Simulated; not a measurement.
Reaction (formal exchange of groups at the Al–C bond): `[AlH2][CH2][SiH2][SiH3]` + `C/C(S)=C/O` → `C/[C]([AlH2])=C\O` + `[SiH3][SiH2]CS`

Calculated with an electronic-structure code (gas phase, PBE0-D4/def2-TZVP geometries, no zero-point term in ΔE). CCSD(T)/CBS adds triple-zeta CCSD(T) − MP2 to the extrapolated MP2 energy (def2 sets, frozen cores). Double bonds are as drawn, so ΔE can hold a change between cis and trans. Functionals use def2-TZVPP. B3LYP here is the variant with VWN-RPA as its local correlation; programs differ in this. One conformer a species, not always the lowest.

| level | ΔE (kcal/mol) | difference from CCSD(T)/CBS |
| --- | --- | --- |
| PBE-D4 | 4.6 | 1.2 |
| r2SCAN-D4 | 4.4 | 1.0 |
| PBE0-D4 | 4.5 | 1.1 |
| B3LYP-D4 | 2.5 | -0.9 |
| ωB97X-V | 2.9 | -0.5 |
| ωB97M-V | 3.5 | 0.1 |
| B2PLYP | 1.5 | -1.9 |
| PBE | 3.6 | 0.2 |
| r2SCAN | 4.2 | 0.8 |
| PBE0 | 3.7 | 0.3 |
| B3LYP | 0.8 | -2.6 |
| HF/def2-TZVPP | -2.7 | -6.1 |
| MP2/def2-TZVPP | 3.1 | -0.3 |
| SCS-MP2/def2-TZVPP | 1.8 | -1.6 |
| CCSD/def2-TZVPP | 2.0 | -1.4 |
| CCSD(T)/def2-TZVPP | 2.7 | -0.7 |
| HF/def2-QZVPP | -2.6 | -6.0 |
| MP2/def2-QZVPP | 3.5 | 0.1 |
| SCS-MP2/def2-QZVPP | 2.2 | -1.2 |
| HF/CBS(def2) | -2.5 | -5.9 |
| MP2/CBS(def2) | 3.8 | 0.4 |
| CCSD/CBS(def2) | 2.8 | -0.6 |
| CCSD(T)/CBS | 3.4 | 0 |

Largest T1 diagnostic among the species: 0.012.

The D4 term adds +1.6 kcal/mol with B3LYP and +0.8 kcal/mol with PBE0; it sums over pairs of atoms, weighted by their polarisabilities, and B3LYP, whose exchange is more repulsive, gets the larger term. In def2-TZVPP, CCSD(T) changes the Hartree–Fock value by +5.3 kcal/mol (the triples alone add +0.6 kcal/mol) and MP2 changes it by +5.7 kcal/mol.

CCSD(T)/CBS has its own doubt, a few kJ/mol and more with outer-core shells, so smaller differences from it don't rank the levels.

Wall times of runs on species here (11 to 13 atoms): PBE-D4/def2-TZVPP single point (4 runs), 1.5 to 3.3 s each; r2SCAN-D4/def2-TZVPP single point (4 runs), 2.5 to 6.5 s each; wB97X-V/def2-TZVPP single point (4 runs), 4.5 to 11 s each; B97M-V/def2-TZVPP single point (2 runs), 9.5 to 13 s each; MP2/def2-QZVPP single point (4 runs), 14 to 28 s each; PBE0-D4/def2-TZVP vibrational analysis (2 runs), 2.8 to 3.1 min each. They ran on 4 threads of various Arm Neoverse and Intel Xeon processors. The hosts were shared, and the program was a development build.
